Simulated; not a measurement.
Program: an electronic-structure code.

input.yaml

```yaml
crystal:
  periodic: [false, false, false]
  atoms:
    - { symbol: Ta, position_ang: [0.110974, 0.015084, 0.188012] }
    - { symbol: Cl, position_ang: [2.355712, 0.740692, -0.017829] }
    - { symbol: F, position_ang: [0.182706, 0.381368, 2.055022] }
    - { symbol: F, position_ang: [0.285221, -0.932643, -1.45387] }
    - { symbol: F, position_ang: [-0.749596, 1.568402, -0.419058] }
    - { symbol: F, position_ang: [-1.448528, -1.021898, 0.531164] }
    - { symbol: "N", position_ang: [1.089533, -1.981032, 0.964064] }
    - { symbol: H, position_ang: [0.81441, -2.78944, 0.387718] }
    - { symbol: H, position_ang: [0.813385, -2.183465, 1.935786] }
    - { symbol: H, position_ang: [2.118186, -1.926169, 0.943893] }
basis:
  gaussian: { orbitals: def2-SVP }
hamiltonian:
  xc: pbe
neb:
  order_check: false
  images: 9
  f_tol: 0.05
  max_iterations: 6
  final_atoms:
    - { symbol: Ta, position_ang: [-0.31725569, -0.11304518, 0.26653336] }
    - { symbol: Cl, position_ang: [3.50770615, -1.39303033, -0.28302407] }
    - { symbol: F, position_ang: [0.33650069, 0.94491179, 1.70039313] }
    - { symbol: F, position_ang: [0.62464989, 0.86129347, -1.03225429] }
    - { symbol: F, position_ang: [-2.10338893, 0.30400219, 0.67793817] }
    - { symbol: F, position_ang: [-0.83888433, -1.46471504, -0.95961089] }
    - { symbol: "N", position_ang: [0.6018559, -1.6134222, 1.21933533] }
    - { symbol: H, position_ang: [0.43054702, -2.59694568, 0.9793135] }
    - { symbol: H, position_ang: [0.96186607, -1.5133106, 2.17568403] }
    - { symbol: H, position_ang: [2.36840623, -1.54483941, 0.37059373] }
  initial_path:
    images:
      - { positions_ang: [[0.110974, 0.015084, 0.188012], [2.355712, 0.740692, -0.017829], [0.182706, 0.381368, 2.055022], [0.285221, -0.932643, -1.45387], [-0.749596, 1.568402, -0.419058], [-1.448528, -1.021898, 0.531164], [1.089533, -1.981032, 0.964064], [0.81441, -2.78944, 0.387718], [0.813385, -2.183465, 1.935786], [2.118186, -1.926169, 0.943893]] }
      - { positions_ang: [[0.0918391, 0.01087844, 0.14536419], [2.45155125, 0.58232925, -0.01673796], [0.14764045, 0.31480432, 2.02481505], [0.23282094, -0.75820184, -1.55398426], [-0.78419394, 1.59072862, -0.35058656], [-1.35413192, -1.149719, 0.4284212], [1.02240492, -1.9764506, 1.02660202], [0.70315444, -2.80922659, 0.54308223], [0.9642809, -2.12058395, 1.93859962], [2.09663686, -1.81365965, 0.92932648]] }
      - { positions_ang: [[0.07270419, 0.00667289, 0.10271639], [2.54739051, 0.42396649, -0.01564692], [0.1125749, 0.24824064, 1.9946081], [0.18042088, -0.58376067, -1.65409853], [-0.81879188, 1.61305524, -0.28211512], [-1.25973585, -1.27754, 0.3256784], [0.95527684, -1.97186921, 1.08914003], [0.59189888, -2.82901318, 0.69844646], [1.1151768, -2.05770291, 1.94141324], [2.07508772, -1.7011503, 0.91475995]] }
      - { positions_ang: [[0.05356929, 0.00246733, 0.06006858], [2.64322976, 0.26560374, -0.01455587], [0.07750935, 0.18167697, 1.96440114], [0.12802082, -0.40931951, -1.75421279], [-0.85338981, 1.63538186, -0.21364368], [-1.16533977, -1.405361, 0.2229356], [0.88814877, -1.96728781, 1.15167805], [0.48064332, -2.84879977, 0.85381068], [1.26607269, -1.99482186, 1.94422686], [2.05353858, -1.58864095, 0.90019343]] }
      - { positions_ang: [[0.03443438, -0.00173823, 0.01742077], [2.73906901, 0.10724098, -0.01346483], [0.0424438, 0.11511329, 1.93419419], [0.07562076, -0.23487835, -1.85432705], [-0.88798775, 1.65770849, -0.14517224], [-1.07094369, -1.53318199, 0.1201928], [0.82102069, -1.96270641, 1.21421606], [0.36938776, -2.86858637, 1.00917491], [1.41696859, -1.93194082, 1.94704049], [2.03198944, -1.4761316, 0.8856269]] }
      - { positions_ang: [[0.01529948, -0.00594379, -0.02522704], [2.83490827, -0.05112177, -0.01237379], [0.00737825, 0.04854961, 1.90398724], [0.0232207, -0.06043718, -1.95444131], [-0.92258569, 1.68003511, -0.0767008], [-0.97654762, -1.66100299, 0.01745], [0.75389261, -1.95812501, 1.27675408], [0.2581322, -2.88837296, 1.16453914], [1.56786449, -1.86905977, 1.94985411], [2.0104403, -1.36362225, 0.87106038]] }
      - { positions_ang: [[-0.05121156, -0.02736406, 0.03312504], [2.96946784, -0.31950348, -0.06650385], [0.07320274, 0.22782205, 1.86326842], [0.14350654, 0.12390895, -1.77000391], [-1.15874634, 1.40482852, 0.07422699], [-0.94901496, -1.6217454, -0.17796218], [0.72348527, -1.88918445, 1.26527033], [0.29261517, -2.8300875, 1.12749401], [1.44666481, -1.79790993, 1.99502009], [2.08203349, -1.39986568, 0.77096705]] }
      - { positions_ang: [[-0.11772259, -0.04878434, 0.09147712], [3.10402742, -0.5878852, -0.1206339], [0.13902722, 0.40709448, 1.82254959], [0.26379238, 0.30825508, -1.5855665], [-1.39490699, 1.12962194, 0.22515479], [-0.9214823, -1.58248781, -0.37337436], [0.69307793, -1.82024389, 1.25378658], [0.32709813, -2.77180205, 1.09044888], [1.32546512, -1.7267601, 2.04018608], [2.15362667, -1.43610911, 0.67087372]] }
      - { positions_ang: [[-0.18423363, -0.07020462, 0.1498292], [3.238587, -0.85626691, -0.17476396], [0.20485171, 0.58636692, 1.78183077], [0.38407821, 0.49260121, -1.4011291], [-1.63106763, 0.85441535, 0.37608258], [-0.89394964, -1.54323022, -0.56878653], [0.66267059, -1.75130333, 1.24230283], [0.3615811, -2.71351659, 1.05340376], [1.20426544, -1.65561027, 2.08535206], [2.22521986, -1.47235255, 0.57078039]] }
      - { positions_ang: [[-0.25074466, -0.0916249, 0.20818128], [3.37314657, -1.12464862, -0.22889401], [0.2706762, 0.76563936, 1.74111195], [0.50436405, 0.67694734, -1.21669169], [-1.86722828, 0.57920877, 0.52701038], [-0.86641699, -1.50397263, -0.76419871], [0.63226324, -1.68236276, 1.23081908], [0.39606406, -2.65523114, 1.01635863], [1.08306576, -1.58446043, 2.13051804], [2.29681305, -1.50859598, 0.47068706]] }
      - { positions_ang: [[-0.31725569, -0.11304518, 0.26653336], [3.50770615, -1.39303033, -0.28302407], [0.33650069, 0.94491179, 1.70039313], [0.62464989, 0.86129347, -1.03225429], [-2.10338893, 0.30400219, 0.67793817], [-0.83888433, -1.46471504, -0.95961089], [0.6018559, -1.6134222, 1.21933533], [0.43054702, -2.59694568, 0.9793135], [0.96186607, -1.5133106, 2.17568403], [2.36840623, -1.54483941, 0.37059373]] }
  n_images: 5
```

Launched with:

```bash
$ dft run input.yaml --threads 4 --pin off --max-ram 5120MiB --backend cpu --events-out ev --progress --plain --runs-dir out
```

What does the program answer?

The input was rejected before any iteration.

```
Error: YAML parse error: error: line 47 column 3: unknown field `n_images`, expected one of images, spring, climbing, order_check, relax_end_points, f_tol, exx_force_gate, max_iterations, max_displacement, density_extrapolation, optimiser, initial_path, freeze_fraction, magnetization_jump, magnetization_bend, levels_near_fermi, parallel_images, constraints, final_atoms
  --> <input>:47:3
   |
45 |       - { positions_ang: [[-0.25074466, -0.0916249, 0.20818128], [3…
46 |       - { positions_ang: [[-0.31725569, -0.11304518, 0.26653336], […
47 |   n_images: 5
   |   ^ unknown field `n_images`, expected one of images, spring, climbing, order_check, relax_end_points, f_tol, exx_force_gate, max_iterations, max_displacement, density_extrapolation, optimiser, initial_path, freeze_fraction, magnetization_jump, magnetization_bend, levels_near_fermi, parallel_images, constraints, final_atoms
```

The PBE/def2-SVP path search behind this (10 atoms in its input) lasted 0.04 s of wall time on 4 threads of Arm Neoverse V1. The host was shared with other jobs. The program was a development build.
